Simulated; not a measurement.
Consider the formal exchange of groups at a Ge–N bond: `B[N](C)[GeH3]` + `CCC#N` → `C[CH]([GeH3])C#N` + `BNC`.

Gas-phase electronic energies from the program, PBE0-D4/def2-TZVP geometries. CBS: MP2 limit from def2 TZ/QZ plus the TZ coupled-cluster correction, frozen cores. For Ge outer-core shells are correlated without core-valence functions, which leaves a few kJ/mol of doubt a bond. Scalar relativity is left out up to krypton.

`B[N](C)[GeH3]`:

```xyz
12

B     1.371    0.622    0.697
N     0.236    0.011    0.180
C    -0.229   -1.290    0.629
Ge   -0.798    0.813   -1.144
H     1.703    1.697    0.284
H     2.002    0.059    1.550
H     0.441   -1.675    1.400
H    -0.255   -2.011   -0.195
H    -1.239   -1.230    1.049
H    -0.836   -0.133   -2.358
H    -0.167    2.161   -1.494
H    -2.228    0.978   -0.597
```

`CCC#N`:

Cartesian coordinates in Å:
```
C 0.919 0.444 0.012
C -0.586 0.205 0.084
C -0.938 -1.187 -0.151
N -1.198 -2.291 -0.338
H 1.310 0.177 -0.971
H 1.136 1.497 0.195
H 1.445 -0.151 0.760
H -1.111 0.815 -0.655
H -0.977 0.491 1.065
```

`C[CH]([GeH3])C#N`:

```xyz
12

C    -1.079    1.008   -0.035
C     0.328    0.433   -0.209
Ge    0.305   -1.556   -0.275
C     1.222    0.850    0.847
N     1.923    1.158    1.708
H    -1.058    2.099   -0.027
H    -1.722    0.684   -0.856
H    -1.526    0.673    0.902
H     0.757    0.764   -1.160
H     1.730   -2.082   -0.482
H    -0.595   -1.958   -1.455
H    -0.285   -2.075    1.042
```

`BNC`:

Z-matrix (Å, degrees):
```
C
N 1 1.444
H 1 1.090 2 109.0
H 1 1.094 2 111.6 3 119.5
H 1 1.094 2 111.6 3 -119.5
B 2 1.383 1 126.9 3 0.1
H 2 1.008 1 113.9 3 -179.9
H 6 1.197 2 118.8 1 180.0
H 6 1.199 2 118.9 1 -0.0
```

```json
{"species": "`B[N](C)[GeH3]`", "CCSD(T)/CBS(def2) energy (Eh)": "-2198.49616"}
{"species": "`CCC#N`", "CCSD(T)/CBS(def2) energy (Eh)": "-171.85534"}
{"species": "`C[CH]([GeH3])C#N`", "CCSD(T)/CBS(def2) energy (Eh)": "-2249.16184"}
{"species": "`BNC`", "CCSD(T)/CBS(def2) energy (Eh)": "-121.18426"}
```

Work out ΔE.

ΔE = (-2249.16184) + (-121.18426) − (-2198.49616) − (-171.85534) = 0.00540 Eh = +0.15 eV.

Largest T1 diagnostic among the species: 0.013.

In def2-TZVPP, CCSD(T) changes the Hartree–Fock value by −0.07 eV (the triples alone add −0.01 eV) and MP2 changes it by −0.08 eV.

Wall-clock times of runs on species here (9 to 12 atoms): PBE0-D4/def2-TZVPP single point (4 runs), 0.85 to 4.4 s each on 2 to 4 threads; PBE0-D4/def2-TZVP relaxation (4 runs), 4.7 to 26 s each on 2 to 4 threads, plus one NVIDIA H100 GPU for one of the runs; CCSD(T)/def2-TZVPP single point (4 runs), 3.3 s to 4 min each on 2 to 4 threads, plus one NVIDIA H100 GPU for one of the runs; PBE0-D4/def2-TZVP vibrational analysis (3 runs), 28 to 63 s each on 2 to 4 threads, plus one NVIDIA H100 GPU for one of the runs. They ran on various AMD EPYC and Arm Neoverse processors. The hosts and some GPUs were shared, and the program was a development build.
